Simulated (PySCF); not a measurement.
Structure problem from calculated spectra and properties.

Formula: C3H4F3NO.

| Property | Result |
| --- | --- |
| Rotational structure | rotational constants A, B, C: 3.528, 1.484, 1.287 GHz [GFN2-xTB] |
| Dipole | 4.13 D [PBE0/pcSseg-1] |
| 1H NMR | chemical shifts (computed TMS as zero) by class: 5.00 (1 H), 3.20 (3 H) ppm [GIAO PBE0/pcSseg-1] |
| NMR, other nuclei | isotropic shieldings of nuclei other than C and H, by class: 150 (1 N), -53 (1 O), 261 (3 F) ppm [GIAO PBE0/pcSseg-1] |
| 13C NMR | chemical shifts (computed TMS as zero) by class: 159.5 (1 C), 126.3 (1 C), 26.7 (1 C) ppm [GIAO PBE0/pcSseg-1] |

Gas-phase values; electronic properties from PySCF, density fitting. Levels stand in brackets. Isolated species at its GFN2-xTB geometry (one conformer only). NMR values are class means; diastereotopic atoms form classes of their own.

Problem. Give a SMILES that accounts for the data.

Solution. Numbering: `[CH3:1][NH:2][C:3](=[O:4])[C:5]([F:6])([F:7])[F:8]`. Its formula, C3H4F3NO, gives 1 degree of unsaturation: 0 rings and 1 π bond in the structure found. 3 carbons fall into 3 classes; from least to most shielded: amide carbonyl carbon [C3] (159.5 ppm), CF3 carbon [C5] (126.3 ppm), N-methyl carbon [C1] (26.7 ppm). Hydrogen classes from least to most shielded: 1 H on an amide nitrogen, N2 (5.00 ppm), 3 H on an N-methyl carbon, C1 (3.20 ppm, a mean of values up to 1.6 ppm apart in this geometry). The other shieldings belong to: 150 ppm, amide nitrogen [N2]; -53 ppm, amide oxygen [O4]; 261 ppm, fluorine of a CF3 group [F6/F7/F8]. The optimised geometry has point group Cs and is an asymmetric top. Structure: CF3C(O)NHCH3, `CNC(=O)C(F)(F)F`. Computed isomers that give other values at the same levels: `C=NCOC(F)(F)F` (13C chemical shifts (computed TMS as zero) by class: 154.7 (1 C), 131.0 (1 C), 87.3 (1 C) ppm). The assignments are read from this structure; whether some other isomer fits the data as well wasn't checked.

Conformer computed: `[CH3:1][NH:2][C:3](=[O:4])[C:5]([F:6])([F:7])[F:8]`: C1–N2–C3–O4 0°, N2–C3–C5–F6 60°.

Of two timed runs behind this (PBE0/pcSseg-1 NMR shielding; inputs of 12 atoms), the shorter took 17 s of wall time and the longer 34 s, on one thread (processor not recorded).
